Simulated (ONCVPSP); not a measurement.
# Pseudopotential generation for Cm: ONCV, PBE, scalar-relativistic.

ONCVPSP 4.0.1 input, shortened (lines: element, Z, core and valence counts, functional; n l f; lmax; l rc ep ncon nbas qcut; lloc lpopt rc5 dvloc0; l nproj debl; icmod fcfact rcfact), PBE, scalar-relativistic:

```
  Cm 96.00   12    6        4      upf
    1    0    2.00
    2    0    2.00
    2    1    6.00
    3    0    2.00
    3    1    6.00
    3    2   10.00
    4    0    2.00
    4    1    6.00
    4    2   10.00
    4    3   14.00
    5    0    2.00
    5    1    6.00
    5    2   10.00
    5    3    7.00
    6    0    2.00
    6    1    6.00
    6    2    1.00
    7    0    2.00
    3
    0    2.50    0.00    4    7    6.30
    1    1.65    0.00    4    7    4.60
    2    1.20    0.00    4    8   10.70
    3    1.50    0.00    4    8   12.70
    4    3    0.90    2.00
    0    2    3.80
    1    2    3.90
    2    2    3.50
    3    2    2.20
    3    5.25    1.30
```

All-electron outer shells of the reference configuration (PBE, scalar-relativistic, ld1.x):

| shell | level (eV) | outermost node (bohr) | outermost maximum (bohr) |
| --- | --- | --- | --- |
| 5p | -247.49 | 0.38 | 0.65 |
| 5d | -121.04 | 0.40 | 0.73 |
| 6s | -56.05 | 0.72 | 1.23 |
| 6p | -25.95 | 0.82 | 1.49 |
| 5f | -6.80 | 0.40 | 0.91 |
| 7s | -4.53 | 1.60 | 3.23 |
| 6d | -2.01 | 0.98 | 2.25 |

Problem. Does the generator finish with these settings?

Solution. Yes, a potential is produced and its reference levels are reproduced.

Problem. Estimate the cutoffs (Ha) at which the residual kinetic energy of the hardest occupied pseudo-wave falls to 1 and 0.1 mHa per electron.

Solution. 57 Ha and 64 Ha.

Problem. What does a ghost test show?

Solution. Ghosts flagged at negative energy: s at -273.4 eV, p at -22.7 eV; no localised positive-energy state flagged. A true bound ghost makes a file unfit for plane-wave use.

Its largest configuration-test error is -12 meV (5d10 5f7 6s2 6p6 6d1 7s0). 2 of 4 tests not solved or not reliable.

The ONCVPSP run behind this took 5.2 s of wall time on one thread (processor not recorded).
